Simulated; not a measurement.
**One molecule, several partners**

CH₃F (SMILES CF) beside different partners, each pair relaxed from a docking trial to one local arrangement, named by its closest contact against the van der Waals radii; a more strongly bound one may exist. Pairs that react, share a proton or have a doubtful reference are left out. Counterpoise interaction energies from the frozen fragments; negative means bound. Gas-phase electronic energies, without zero-point energy, by CCSD(T) at an estimated basis limit (MP2 extrapolated from triple and quadruple zeta, plus CCSD(T) − MP2 in triple zeta); the program, def2-TZVPPD and QZVPPD, frozen cores, on PBE0-D4/def2-TZVP (TZVPD for anions) structures. Extrapolation: Hartree–Fock as exp(−7.88 √X), correlation as X^−2.97.

```
               partner  closest contact, atom of CH₃F first (Å)  Hartree–Fock limit (kcal/mol)  interaction energy (kcal/mol)
    CH₃Cl (SMILES CCl)                               F···H 2.38                          -0.81                          -2.46
SiH₃F (SMILES [SiH3]F)                              F···Si 3.09                          -0.92                          -2.63
    C₂H₇N (SMILES CNC)                               H···N 2.46                          -0.34                          -3.18
     CH₂O (SMILES C=O)                               F···C 2.79                          -1.50                          -2.97
                    F⁻                               H···F 1.72                         -12.73                              ?
                   H₂S                               F···H 2.29                          -0.39                          -2.19
```

(1) What is the interaction energy with F⁻? (An estimate is asked for; the value comes from the calculation.)

T1 diagnostic: at most 0.023.

For scale, one of the runs: CCSD(T)/def2-TZVPPD, 358 basis functions, launched by `dft run in.yaml --threads 2 --pin off --events-out ev --progress --plain --max-ram 20480MiB --backend cuda --devices 0, --max-vram 18GiB`. Time: 8 s of wall clock on 2 CPU threads and a share of one NVIDIA H100; the host was shared. Peak host memory: 0.84 GiB.

## Answers

(1) The calculation gives: -14.62 kcal/mol. It counts from the two fragments frozen as in the pair.
